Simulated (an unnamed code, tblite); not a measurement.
Series GeH3X: gap (eV) at several levels, gas phase, relaxed structures; the unnamed code, xTB through tblite. The structures are stationary points that may keep the symmetry of their start.

```
                  species    state            geometry  GFN1-xTB  GFN2-xTB  PBE-D4/def2-SVP  PBE-D4/def2-TZVP  r2SCAN-D4/def2-TZVP  PBE0-D4/def2-TZVP
       Ge(OMe)H3 (CH6GeO)  singlet    PBE-D4/def2-TZVP      6.14      7.62             5.61              5.54                 6.23               7.99
       Ge(SMe)H3 (CH6GeS)  singlet     PBE-D4/def2-SVP      5.36      4.44             4.84              4.68                 5.22               6.78
      GeH3(NHMe) (CH7GeN)  singlet    PBE0-D4/def2-SVP      4.76      6.70             5.12              4.96                 5.67               7.16
      Ge(OEt)H3 (C2H8GeO)  singlet  r2SCAN-D4/def2-SVP      5.99      7.57             5.69              5.62                 6.31               8.03
Ge(eta1-allyl)H3 (C3H8Ge)  singlet  r2SCAN-D4/def2-SVP      4.66      4.86             5.19              5.08                 5.50               7.13
     Ge(NMe2)H3 (C2H9GeN)  singlet     PBE-D4/def2-SVP      4.25      5.93             4.76              4.62                 5.24               6.75
     GeH3(NHEt) (C2H9GeN)  singlet  r2SCAN-D4/def2-SVP      4.80      6.71             5.19              5.03                 5.73               7.21
```

Task: Estimate the rows for Ge(vinyl)H3 (C2H6Ge) (singlet, PBE0-D4/def2-TZVP geometry); GeEtH3 (C2H8Ge) (singlet, B3LYP-D4/def2-SVP geometry); GeH3(NHtBu) (C4H13GeN) (singlet, r2SCAN-D4/def2-SVP geometry).

Result: 
```tsv
species	state	geometry	GFN1-xTB	GFN2-xTB	PBE-D4/def2-SVP	PBE-D4/def2-TZVP	r2SCAN-D4/def2-TZVP	PBE0-D4/def2-TZVP
Ge(vinyl)H3 (C2H6Ge)	singlet	PBE0-D4/def2-TZVP	4.86	4.93	5.58	5.50	5.94	7.64
GeEtH3 (C2H8Ge)	singlet	B3LYP-D4/def2-SVP	5.76	8.03	7.42	7.07	7.86	9.06
GeH3(NHtBu) (C4H13GeN)	singlet	r2SCAN-D4/def2-SVP	5.00	6.72	5.14	4.94	5.66	7.11
```

Over the 10 species that have every level, the mean is 5.16 at GFN1-xTB, 6.35 at GFN2-xTB, 5.46 at PBE-D4/def2-SVP, 5.30 at PBE-D4/def2-TZVP, 5.94 at r2SCAN-D4/def2-TZVP, 7.49 at PBE0-D4/def2-TZVP. Orbital gaps grow with the share of exact exchange and aren't one observable across functionals.

Timing: timed runs behind this, on various AMD EPYC, Arm Neoverse and Intel Xeon processors. Among them: PBE0-D4/def2-TZVP single point in the unnamed code (30 runs, 9 to 19 atoms), 1.4 to 63 s each on 2 to 4 threads; B3LYP-D4/def2-SVP relaxation in the unnamed code (11 atoms), 12 s on 4 threads; PBE0-D4/def2-TZVP relaxation in the unnamed code (9 atoms), 43 s on 4 threads. The times give a sense of scale, and aren't a controlled comparison. The hosts were shared, and the unnamed code was a development build.
